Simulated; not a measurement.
Values are calculated unless marked as measured or tabulated.
Species: Fr2+. Configuration: [Hg] 6p5. Level of theory: Dirac Kohn-Sham, LDA (Slater exchange, Perdew-Zunger correlation), spin-unpolarised, spherical densities, finite nucleus; open shells are shared between the two j in proportion to 2j + 1; Fermi nuclear charge, rms radius 5.6951 fm (a radial shooting solver on a logarithmic mesh with Libxc functionals).

Spin-orbit splittings of the eigenvalues, e(l+1/2) - e(l-1/2), with zeta = 2 splitting/(2l+1) and mean radii in bohr:

shell,occ.,splitting (eV),zeta (eV),<r> j=l-1/2,<r> j=l+1/2
2p,6,2906,1937,0.05013,0.05968
3p,6,659.2,439.5,0.1507,0.1680
3d,10,137.5,55.00,0.1453,0.1505
4p,6,167.0,111.3,0.3497,0.3853
4d,10,31.09,12.44,0.3852,0.3962
4f,14,7.626,2.179,0.3945,0.4002
5p,6,36.08,24.05,0.7884,0.8716
5d,10,5.011,2.004,1.015,1.048
6p,5,5.126,3.417,1.978,2.219

The calculation behind this took 0.22 s of wall time on one thread (processor not recorded).
